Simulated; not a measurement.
These are B3LYP-D3(BJ)/def2-SVP in values and carry that method's errors. No frequencies were computed at this level.

Input:
```yaml
crystal:
  periodic: [false, false, false]
  atoms:
    - { symbol: Si, position_ang: [0.0022, 0.6405, 1.0382] }
    - { symbol: Al, position_ang: [-0.0007, -0.753, -1.2167] }
    - { symbol: Al, position_ang: [-1.2517, -1.4105, 0.9806] }
    - { symbol: Al, position_ang: [-2.0161, 0.6105, -0.2681] }
    - { symbol: Al, position_ang: [-0.0041, -0.5872, 3.1062] }
    - { symbol: Al, position_ang: [-1.2479, 2.6966, 1.0806] }
    - { symbol: Al, position_ang: [2.0222, 0.6016, -0.2653] }
    - { symbol: Al, position_ang: [0.0056, 1.8528, -1.038] }
    - { symbol: Al, position_ang: [1.2452, -1.4167, 0.9827] }
    - { symbol: Al, position_ang: [-2.0277, 0.6714, 2.3303] }
    - { symbol: Al, position_ang: [0.0031, 2.0017, 3.2438] }
    - { symbol: Al, position_ang: [1.2576, 2.6911, 1.0814] }
    - { symbol: Al, position_ang: [2.0272, 0.6615, 2.3342] }
    - { symbol: N, position_ang: [-0.0025, -1.9321, -3.1288] }
    - { symbol: H, position_ang: [-0.0072, -2.9256, -2.9239] }
    - { symbol: H, position_ang: [-0.8298, -1.697, -3.6667] }
    - { symbol: H, position_ang: [0.8246, -1.7055, -3.6706] }
basis:
  gaussian: { orbitals: def2-svp }
hamiltonian:
  xc: b3lyp
  dispersion: d3bj
relax:
  max_steps: 150
  f_tol: 0.02
scf:
  lower_state_search: light
```

Output:

```
Functional definition: B3LYP
2495 factors; integrals over basis functions are off by at most 4.5e-4 eV
mean field evaluation 1: about -88530.7903 eV, gradient 9.3e1 eV
mean field evaluation 2: about -88370.1986 eV, gradient 2.2e2 eV
mean field evaluation 4: about -88550.5557 eV, gradient 4.4e1 eV
mean field evaluation 8: about -88556.9955 eV, gradient 1.9e-1 eV
mean field evaluation 16: about -88557.0181 eV, gradient 2.0e-3 eV
mean field -88557.01805844 eV, -3254.4103875448 hartree, gradient 7.5e-5 eV, S^2 0.000000; 0 other end points of the search recorded, 0 dependent functions left out
reference -88557.01839466 eV, -3254.4103999006 hartree; 90, 90 occupied and 173, 173 virtual orbitals, 2495 factors
relax step   1: F+E_penalty+E_count = -88560.17643553 eV  Δ(F+E_penalty+E_count) = +0.000e0 eV  max|allowed force component| = 2.686e0 eV/Å  Δτ_max = 0.0000 Å  (35 SCF iters, accepted)
these checks for a lower state are left out or cut short: starts, cluster_reference, orbital_swaps, neighbouring_geometries, increment
2495 factors; integrals over basis functions are off by at most 4.7e-4 eV
mean field -88559.92541662 eV, -3254.5172309875 hartree, gradient 3.3e-5 eV, S^2 0.000000; 0 other end points of the search recorded, 0 dependent functions left out
reference -88559.92575556 eV, -3254.5172434433 hartree; 90, 90 occupied and 173, 173 virtual orbitals, 2495 factors
relax step   2: F+E_penalty+E_count = -88562.92433725 eV  Δ(F+E_penalty+E_count) = -2.748e0 eV  max|allowed force component| = 8.125e-1 eV/Å  Δτ_max = 0.1502 Å  (39 SCF iters, accepted)
these checks for a lower state are left out or cut short: starts, cluster_reference, orbital_swaps, neighbouring_geometries, increment
2495 factors; integrals over basis functions are off by at most 5.8e-4 eV
mean field evaluation 32: about -88560.3673 eV, gradient 7.9e-5 eV
mean field -88560.36731411 eV, -3254.5334704206 hartree, gradient 2.1e-5 eV, S^2 0.000000; 0 other end points of the search recorded, 0 dependent functions left out
reference -88560.36765416 eV, -3254.5334829172 hartree; 90, 90 occupied and 173, 173 virtual orbitals, 2495 factors
relax step   3: F+E_penalty+E_count = -88563.22907954 eV  Δ(F+E_penalty+E_count) = -3.047e-1 eV  max|allowed force component| = 1.079e0 eV/Å  Δτ_max = 0.2000 Å  (43 SCF iters, accepted)
these checks for a lower state are left out or cut short: starts, cluster_reference, orbital_swaps, neighbouring_geometries, increment
2495 factors; integrals over basis functions are off by at most 5.1e-4 eV
mean field -88560.48804406 eV, -3254.5379071646 hartree, gradient 2.8e-5 eV, S^2 0.000000; 0 other end points of the search recorded, 0 dependent functions left out
reference -88560.48838515 eV, -3254.5379196993 hartree; 90, 90 occupied and 173, 173 virtual orbitals, 2495 factors
relax step   4: F+E_penalty+E_count = -88563.37208439 eV  Δ(F+E_penalty+E_count) = -1.430e-1 eV  max|allowed force component| = 1.955e-1 eV/Å  Δτ_max = 0.1417 Å  (38 SCF iters, accepted)
these checks for a lower state are left out or cut short: starts, cluster_reference, orbital_swaps, neighbouring_geometries, increment
2495 factors; integrals over basis functions are off by at most 4.9e-4 eV
mean field -88560.50129368 eV, -3254.5383940791 hartree, gradient 1.4e-5 eV, S^2 0.000000; 0 other end points of the search recorded, 0 dependent functions left out
reference -88560.50163126 eV, -3254.5384064848 hartree; 90, 90 occupied and 173, 173 virtual orbitals, 2495 factors
relax step   5: F+E_penalty+E_count = -88563.39220558 eV  Δ(F+E_penalty+E_count) = -2.012e-2 eV  max|allowed force component| = 1.542e-1 eV/Å  Δτ_max = 0.0801 Å  (39 SCF iters, accepted)
these checks for a lower state are left out or cut short: starts, cluster_reference, orbital_swaps, neighbouring_geometries, increment
2495 factors; integrals over basis functions are off by at most 4.9e-4 eV
mean field -88560.49482724 eV, -3254.5381564417 hartree, gradient 1.8e-5 eV, S^2 0.000000; 0 other end points of the search recorded, 0 dependent functions left out
reference -88560.49516517 eV, -3254.5381688603 hartree; 90, 90 occupied and 173, 173 virtual orbitals, 2495 factors
relax step   6: F+E_penalty+E_count = -88563.38682548 eV  Δ(F+E_penalty+E_count) = +5.380e-3 eV  max|allowed force component| = 2.603e-1 eV/Å  Δτ_max = 0.1019 Å  (38 SCF iters, rejected (line search))
these checks for a lower state are left out or cut short: starts, cluster_reference, orbital_swaps, neighbouring_geometries, increment
2495 factors; integrals over basis functions are off by at most 4.9e-4 eV
mean field -88560.51261449 eV, -3254.5388101109 hartree, gradient 6.3e-5 eV, S^2 0.000000; 0 other end points of the search recorded, 0 dependent functions left out
reference -88560.51295303 eV, -3254.5388225521 hartree; 90, 90 occupied and 173, 173 virtual orbitals, 2495 factors
relax step   7: F+E_penalty+E_count = -88563.40089692 eV  Δ(F+E_penalty+E_count) = -8.691e-3 eV  max|allowed force component| = 1.763e-2 eV/Å  Δτ_max = 0.0316 Å  (34 SCF iters, accepted)
2495 factors; integrals over basis functions are off by at most 4.9e-4 eV
mean field evaluation 64: about -88544.3033 eV, gradient 7.3e1 eV
mean field -88560.51261449 eV, -3254.5388101109 hartree, gradient 6.3e-5 eV, S^2 0.000000; 1 other end points of the search recorded, 0 dependent functions left out
reference -88560.51295303 eV, -3254.5388225521 hartree; 90, 90 occupied and 173, 173 virtual orbitals, 2495 factors
Total energy: -88563.40123546 eV, -3254.6449649738 hartree
Atom 0 at     0.001309     0.660178     1.070313 Å, force    -0.000346     0.010750     0.017629 eV/Å
Atom 1 at     0.000517    -0.766198    -1.237234 Å, force    -0.000636    -0.010662    -0.017510 eV/Å
Atom 2 at    -1.376528    -1.625028     0.956696 Å, force    -0.002340    -0.003561     0.002301 eV/Å
Atom 3 at    -2.218727     0.597674    -0.412741 Å, force    -0.004752     0.001530    -0.001461 eV/Å
Atom 4 at    -0.004053    -0.793377     3.236347 Å, force     0.000150     0.002606    -0.006174 eV/Å
Atom 5 at    -1.388203     2.865752     0.978231 Å, force     0.004515    -0.005725    -0.001346 eV/Å
Atom 6 at     2.223881     0.587839    -0.408669 Å, force     0.004745     0.001938    -0.001236 eV/Å
Atom 7 at     0.006303     1.961321    -1.262135 Å, force    -0.000225     0.004219    -0.002628 eV/Å
Atom 8 at     1.369253    -1.631129     0.959357 Å, force     0.001957    -0.003801     0.002545 eV/Å
Atom 9 at    -2.256306     0.610223     2.375084 Å, force     0.005812    -0.001329    -0.003745 eV/Å
Atom 10 at     0.002222     2.110467     3.418202 Å, force     0.000641     0.000122    -0.000040 eV/Å
Atom 11 at     1.400524     2.859602     0.980622 Å, force    -0.004021    -0.005436    -0.000805 eV/Å
Atom 12 at     2.256173     0.600149     2.379243 Å, force    -0.005568    -0.000638    -0.003153 eV/Å
Atom 13 at    -0.003246    -1.864502    -3.021901 Å, force    -0.000040     0.010081     0.016288 eV/Å
Atom 14 at    -0.007205    -2.872739    -2.837830 Å, force     0.000181     0.002439    -0.000192 eV/Å
Atom 15 at    -0.830749    -1.646726    -3.585986 Å, force     0.001570    -0.001541    -0.000890 eV/Å
Atom 16 at     0.824835    -1.653407    -3.587699 Å, force    -0.001643    -0.000993     0.000418 eV/Å
Dipole moment:    -0.001803    -1.007608    -1.633024 e Å
```

Cost: roughly 8 core-minutes.
